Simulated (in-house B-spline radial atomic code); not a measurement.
No²⁺. Computed with a B-spline radial atomic code. Model: all-electron spherical atom, spin shells full or empty, radial basis limit, no spin-orbit coupling, Breit or QED, empty-state partial waves extrapolated as (l+1/2)^-4, RPA, G0W0 and static COHSEX of the highest shell as one setting changes (uncorrelated shells keep exact exchange).

Without the two-electron picture change, core correlation of heavy ions comes too large.

Given: element No; charge 2; filled core Rn; hamiltonian one-electron scalar X2C; mean-field start r2SCAN; highest l of empty states 9; nuclear rms radius 5.8989 fm; highest mean-field shell 5f.

Shell: 5f 7 7 (electrons up and down).

```csv
lowest nl shells left uncorrelated,RPA correlation energy (hartree),G0W0 level (eV),G0W0 minus most complete (meV),COHSEX level (eV),linearised minus solved G0W0 (meV)
0,-9.7487,-27.736,0,-33.486,-116.7
1,-9.3984,-27.736,0,-33.486,-116.7
2,-9.1597,-27.736,0.1,-33.486,-116.7
3,-8.4831,-27.735,0.5,-33.485,-116.7
4,-8.275,-27.734,1.6,-33.483,-116.7
5,-7.6223,-27.73,6.3,-33.481,-116.5
6,-6.5166,-27.729,6.9,-33.522,-116.5
7,-6.3263,-27.726,10.3,-33.512,-116.3
8,?,?,?,?,?
9,-4.729,-27.689,46.7,-33.42,-114.8
10,?,?,?,?,?
11,-3.1147,-27.647,88.6,-33.263,-113
12,-2.6303,-27.629,107.4,-33.237,-112.5
13,-1.742,-27.953,-217.2,-33.785,-130
14,-1.5601,-27.944,-207.9,-33.675,-134.1
15,-0.92738,-28.007,-271.4,-33.213,-157.8
```

What follows for lowest nl shells left uncorrelated = 10?

RPA correlation energy -3.2648 hartree; G0W0 level -27.661 eV; G0W0 minus most complete 75.3 meV; COHSEX level -33.284 eV; linearised minus solved G0W0 -113.6 meV.

What follows for lowest nl shells left uncorrelated = 8?

RPA correlation energy -5.7472 hartree; G0W0 level -27.714 eV; G0W0 minus most complete 22.3 meV; COHSEX level -33.479 eV; linearised minus solved G0W0 -115.8 meV.

Run times: 16 timed runs behind this needed 2.2 to 10 s of wall time each (median 6.2 s), on one thread of Arm Neoverse N1. The hosts were shared with other jobs.
